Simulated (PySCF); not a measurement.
Bonds (- single, = double, # triple, : aromatic): C1-O2, O2-C3, C3-B4, B4-N5, N5:C6, C6:C7, C7:C8, C8:C9, C9:C10, C10:N5. C1 carries H11, H12, H13; C3 carries H14, H15; B4 carries H16, H17; C6 carries H18; C7 carries H19; C8 carries H20; C9 carries H21; C10 carries H22. Formal charges: B4 -1, N5 +1.

Equivalent nuclei averaged, non-relativistic Hamiltonian, one conformer, gas phase. Geometry: PBE0-D3(BJ)/def2-SVP; shielding tensors at KT2/pcSseg-1 (GIAO); PySCF 2.14.0 with density-fitted response routines.

Shifts are taken against calculated references (same method and geometry level): 13C (σ = 183.22 ppm) and 1H (σ = 31.18 ppm) vs TMS; 17O (σ = 330.66 ppm) against H2O; 11B (σ = 99.90 ppm) against BF3·OEt2; 15N (σ = 264.30 ppm) vs NH3.

| atoms | nucleus | count | δ (ppm) |
| --- | --- | --- | --- |
| C7/C9 | 13C | 2 | 118.6 |
| C8 | 13C | 1 | 130.5 |
| H20 | 1H | 1 | ? |
| H18/H22 | 1H | 2 | 8.76 |
| O2 | 17O | 1 | 35.1 |
| C6/C10 | 13C | 2 | ? |
| B4 | 11B | 1 | -9.6 |
| H11/H12/H13 | 1H | 3 | ? |
| N5 | 15N | 1 | 276.1 |
| H14/H15 | 1H | 2 | 2.98 |
| C1 | 13C | 1 | 62.7 |
| H16/H17 | 1H | 2 | ? |
| H19/H21 | 1H | 2 | 6.98 |
| C3 | 13C | 1 | 75.9 |

Problem. Estimate the values marked ?.

Solution. 
- C6/C10: 142.3 ppm, aromatic CH next to a ring nitrogen; the adjacent pyridine-type nitrogen withdraws density from it
- H20: 7.41 ppm, hydrogen on an aromatic CH; the ring current deshields protons in the ring plane
- H11/H12/H13: 3.27 ppm, hydrogen on a methyl carbon bonded to O; its carbon carries O, which withdraws density
- H16/H17: 3.15 ppm, hydrogen on a boron bonded to C, N

Hydrogens on boron are broadened and split by 11B (spin 3/2, 80 %) and 10B (spin 3). A carbon bonded to boron is broadened by the quadrupolar boron nucleus and is often missing from a measured spectrum. Shifts are as computed. Against solution values, carbons near 30 ppm lie about +2 ppm off and those near 130 ppm about -5 ppm. Of 1309 compounds with measured shifts, 239 miss one by over three times the rms of a fit or turn the order of signals round; such compounds aren't used in these exercises. Experimental scales use liquid or dissolved standards, which lie at an offset from isolated NH3 (liquid NH3: subtract about 20 ppm) and H2O (liquid H2O: subtract about 36 ppm). Unscaled 15N shifts of sp2 nitrogen come out 20 to 40 ppm too high even then.

The KT2/pcSseg-1 NMR shielding run behind this (22 atoms in its input) took 65 s of wall time on one thread of Arm Neoverse V2, with a peak memory of 0.94 GiB. The host was shared with other jobs.
